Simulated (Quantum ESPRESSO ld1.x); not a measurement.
ld1.x (Quantum ESPRESSO 7.5) input

```
 &input
    zed=91.0,
    iswitch=1,
    rel=1,
    dft='PBE',
    config='[Ar] 3d3 4s0 4p0',
    prefix='ld1',
    max_out_wfc=37,
    file_charge='ld1.rho',
 /
```

Command: `OMP_NUM_THREADS=1 ld1.x < ld1.in > ld1.out`

It prints:

```
     Program LD1 v.7.5 starts

     --------------------------- All-electron run ----------------------------

     scalar relativistic calculation

     atomic number is 91.00
     dft =PBE   lsd =0 sic =0 latt =0  beta=0.20 tr2=1.0E-14
     Exchange-correlation= PBE
                           (   1   4   3   4   0   0   0)
     mesh =2141 r(mesh) = 100.39782 a.u. xmin = -8.00 dx = 0.00800
     1 Ry =  13.60569312 eV, c = 137.03599908

     n l     nl                  e(Ry)          e(Ha)          e(eV)
     1 0     1S 1( 2.00)     -8718.5801     -4359.2901   -118622.3254
     2 0     2S 1( 2.00)     -1946.3234      -973.1617    -26481.0782
     2 1     2P 1( 6.00)     -1689.5735      -844.7868    -22987.8192
     3 0     3S 1( 2.00)      -745.8381      -372.9190    -10147.6442
     3 1     3P 1( 6.00)      -672.4765      -336.2382     -9149.5085
     3 2     3D 1( 3.00)      -617.4494      -308.7247     -8400.8265
     4 0     4S 1( 0.00)      -386.2880      -193.1440     -5255.7164
     4 1     4P 1( 0.00)      -357.3444      -178.6722     -4861.9189

     final scf error:  7.6E-15 reached in  30 iterations

     Etot =  -43426.185840 Ry,  -21713.092920 Ha, -590843.358047 eV

     Ekin =   52542.413847 Ry,   26271.206924 Ha,  714875.958745 eV
     Encl = -100190.256551 Ry,  -50095.128276 Ha,-1363157.884551 eV
     Eh   =    4731.887424 Ry,    2365.943712 Ha,   64380.608177 eV
     Exc  =    -510.230560 Ry,    -255.115280 Ha,   -6942.040418 eV

     normalization and overlap integrals

     s(1S/1S) =  1.000000  <r> =   0.0139  <r2> =    0.0003  r(max) =   0.0083
     s(1S/2S) = -0.053035
     s(1S/3S) = -0.024264
     s(1S/4S) = -0.014396
     s(2S/2S) =  1.000000  <r> =   0.0579  <r2> =    0.0040  r(max) =   0.0491
     s(2S/3S) = -0.016019
     s(2S/4S) = -0.008936
     s(2P/2P) =  1.000000  <r> =   0.0537  <r2> =    0.0035  r(max) =   0.0418
     s(2P/3P) = -0.012194
     s(2P/4P) = -0.006627
     s(3S/3S) =  1.000000  <r> =   0.1434  <r2> =    0.0235  r(max) =   0.1355
     s(3S/4S) = -0.006973
     s(3P/3P) =  1.000000  <r> =   0.1452  <r2> =    0.0244  r(max) =   0.1366
     s(3P/4P) = -0.005986
     s(3D/3D) =  1.000000  <r> =   0.1300  <r2> =    0.0195  r(max) =   0.1092
     s(4S/4S) =  1.000000  <r> =   0.2738  <r2> =    0.0844  r(max) =   0.2739
     s(4P/4P) =  1.000000  <r> =   0.2820  <r2> =    0.0902  r(max) =   0.2851

     ------------------------ End of All-electron run ------------------------
```

Run on one thread of a shared host, so times are rough (Intel(R) Xeon(R) Processor @ 2.60GHz): 0.61 s of CPU time, 0.63 s wall, 30 iterations on 2141 mesh points.
